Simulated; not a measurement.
Species: C$_{2}$H$_{10}$Si$_{2}$, net charge 0, singlet state. 
Structure (B3LYP-D3(BJ)/def2-TZVP minimum search):
SMILES: [SiH3]CC[SiH3]
```xyz
14

Si     2.1730    -0.4399    -0.6001
C      0.3460     0.0043    -0.6891
C     -0.3460    -0.0043     0.6891
Si    -2.1730     0.4399     0.6001
H      2.8857     0.5271     0.2714
H      2.7985    -0.4196    -1.9456
H      2.3350    -1.7960    -0.0196
H      0.2507     0.9895    -1.1562
H     -0.1491    -0.6974    -1.3675
H     -0.2507    -0.9895     1.1562
H      0.1491     0.6974     1.3675
H     -2.3350     1.7960     0.0196
H     -2.7985     0.4196     1.9456
H     -2.8857    -0.5271    -0.2714
```

Quantity: vertical ionisation energy (to the doublet state of charge +1; each state is the SCF solution reached for its spin), in eV. Correlated levels leave the core frozen unless marked. Open shells are spin-unrestricted. No spin-orbit coupling. Non-relativistic. CBS marks a two-point X^-3 extrapolation of the correlation energy; Hartree-Fock from the larger set. [CCSD(T)-MP2]/basis is that difference in the basis named.

| level | program | vertical ionisation energy (eV) |
|---|---|---|
| HF/aug-cc-pV(D+d)Z | unnamed code | 9.56 |
| HF/aug-cc-pV(T+d)Z | unnamed code | 9.52 |
| B3LYP/def2-TZVPD | unnamed code | 9.88 |
| CAM-B3LYP/def2-TZVPD | unnamed code | 10.06 |
| MP2/aug-cc-pV(T+d)Z | unnamed code | 10.20 |
| RI-MP2/aug-cc-pV(T+d)Z | unnamed code | 10.20 |
| RI-MP2/aug-cc-pV(Q+d)Z | unnamed code | 10.25 |
| SCS-MP2/aug-cc-pV(D+d)Z | unnamed code | 10.13 |
| CCSD(T)/aug-cc-pV(D+d)Z | unnamed code | 10.09 |
| RI-MP2/CBS(aug-cc-pV(T+d)Z,aug-cc-pV(Q+d)Z)+[CCSD(T)-MP2]/aug-cc-pV(T+d)Z | unnamed code | 10.25 |
